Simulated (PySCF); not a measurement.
From one molecule to another.

First species: As(SMe)3, C3H9AsS3.
SMILES: `CS[As](SC)SC`

Second species: Cu(IH)H, C3H5CuN2 (singlet state).
SMILES: `[H][Cu]<-[c-]1[nH]cc[nH+]1`

Levels: CAM-B3LYP/def2-SVPD for HOMO energy, LUMO energy, HOMO–LUMO gap and static isotropic polarisability; TDDFT CAM-B3LYP/def2-SVPD for lowest singlet excitation; TDA CAM-B3LYP/def2-SVPD for lowest triplet excitation (Tamm–Dancoff); ΔSCF CAM-B3LYP/def2-SVPD for vertical ionisation energy. Geometries: PBE0-D3(BJ)/def2-SVP. All species are isolated and taken at one optimised geometry, non-relativistic unless stated. Electronic properties by PySCF.

(1) Which has the higher LUMO energy?

(2) Which has the higher S1 energy?

(3) Which has the higher vertical ionisation energy?

(4) Which of the two has the higher HOMO energy, and by how much?

(5) Which of the two has the higher static isotropic polarisability, and by how much?

(6) Which of the two has the higher HOMO–LUMO gap, and by how much?

(7) Which has the higher T1 energy?

Results:

(1) The second: 0.60 eV against 0.06 eV, a difference of 0.54 eV.

(2) The first: 4.48 eV against 4.08 eV, a difference of 0.40 eV.

(3) The first: 8.27 eV against 7.56 eV, a difference of 0.71 eV.

(4) The second: -6.70 eV against -7.67 eV, a difference of 0.97 eV.

(5) The first: 139.2 au against 80.1 au, a difference of 59.1 au.

(6) The first: 7.73 eV against 7.30 eV, a difference of 0.43 eV.

(7) The first: 3.89 eV against 3.67 eV, a difference of 0.22 eV.

On the first: The principal polarisabilities are 107.3, 153.5 and 156.9 au; their mean is the isotropic value. The vertical singlet–triplet gap S1 − T1 is 0.59 eV (TDDFT singlet less Tamm–Dancoff triplet). Relativistic effects, spin–orbit coupling among them, are left out although an element past zinc is present.

On the second: S1 lies 3.22 eV below the HOMO–LUMO gap. The principal polarisabilities are 58.6, 79.4 and 102.3 au; their mean is the isotropic value.

One conformer stands for the species.

Timing: of two timed runs behind this (TDDFT CAM-B3LYP/def2-SVPD; inputs of 11 to 16 atoms), the shorter took 63 s of wall time and the longer 15 min, on one thread of AMD EPYC or Arm Neoverse V1. The hosts were shared with other jobs.
